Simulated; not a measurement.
Reaction (substitution at a C–N bond): `NC[SiH2]Cl` + `[SiH3]S` → `[SiH3]SC[SiH2]Cl` + NH₃

Gas-phase electronic energies from the program, PBE0-D4/def2-TZVP geometries. CBS: MP2 limit from def2 TZ/QZ plus the TZ coupled-cluster correction, frozen cores. This one scheme is used for every species. Functionals use def2-TZVPP. Each species was taken in one conformer, which may not be the lowest.

```tsv
level	ΔE (kJ/mol)
r2SCAN-D4	-30.8
PBE0-D4	-31.3
ωB97M-V	-29.4
r2SCAN	-28.5
MP2/def2-TZVPP	-36.0
SCS-MP2/def2-TZVPP	-30.3
CCSD/def2-TZVPP	-25.3
MP2/def2-QZVPP	-38.8
```

(1) What does CCSD(T)/CBS give? (An estimate is asked.)

Largest T1 diagnostic among the species: 0.011.

Answers

(1) The calculation gave: -34.3 kJ/mol. The listed levels differ from it by 3.5, 3.0, 4.9, 5.8, -1.7, 4.0, 9.0, -4.5 kJ/mol.

In def2-TZVPP, CCSD(T) changes the Hartree–Fock value by −17.0 kJ/mol (the triples alone add −4.0 kJ/mol) and MP2 changes it by −23.7 kJ/mol. The D4 term adds −13.2 kJ/mol with B3LYP and −7.6 kJ/mol with PBE0; it sums over pairs of atoms, weighted by their polarisabilities, and B3LYP, whose exchange is more repulsive, gets the larger term.

B3LYP here is the variant with VWN-RPA as its local correlation; programs differ in this.

CCSD(T)/CBS has its own doubt, a few kJ/mol and more with outer-core shells, so smaller differences from it don't rank the levels.

Wall times of runs on species here (4 to 12 atoms): PBE0-D4/def2-TZVPP single point (4 runs), 0.46 to 6 s each; CCSD(T)/def2-TZVPP single point (4 runs), 1.6 s to 3.3 min each. They ran on 2 to 4 threads of various AMD EPYC and Intel Xeon processors (where recorded). Some hosts were shared, so the times are rough. The program was a development build.
